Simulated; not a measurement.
Reactions of `BC=NCN`.

Gas-phase electronic energies from the program, PBE0-D4/def2-TZVP geometries. CCSD(T)/CBS is the MP2 limit (def2-TZVPP, def2-QZVPP) plus CCSD(T) − MP2 in def2-TZVPP, frozen cores. This one scheme is used for every species, atoms too. Double bonds are as drawn, so ΔE can hold a change between cis and trans. No spin–orbit coupling; open shells (•) take unrestricted orbitals. Spin–orbit coupling would lower the free atoms: a little for B, C. Each species was taken in one conformer, which may not be the lowest.

Order these by ΔE at CCSD(T)/CBS, lowest first. (An estimate is asked.)
A. `B/C=N/CN` → B• + 2 C• + 7 H• + 2 N•
B. `B/C=N/CN` + SiH₄ → `NC/N=C/[SiH3]` + BH₃
C. `B/C=N/CN` → `NCC1BN1`
D. `B/C=N/CN` + `[SiH3]O[SiH2]S` → `BO[SiH2]S` + `NC/N=C/[SiH3]`
E. `B/C=N/CN` + H₂ → `B/C=N/C` + NH₃

E (-0.90 eV), C (-0.74 eV), D (-0.12 eV), B (+0.27 eV), A (+46.24 eV).

Largest T1 diagnostic: 0.014, for B•.

Wall times of runs on species here: CCSD(T)/def2-TZVPP single point (10 runs), 0.1 s to 4.1 min each. They ran on 2 to 4 threads of various AMD EPYC, Arm Neoverse and Intel Xeon processors (where recorded). Some shared hosts; development build.
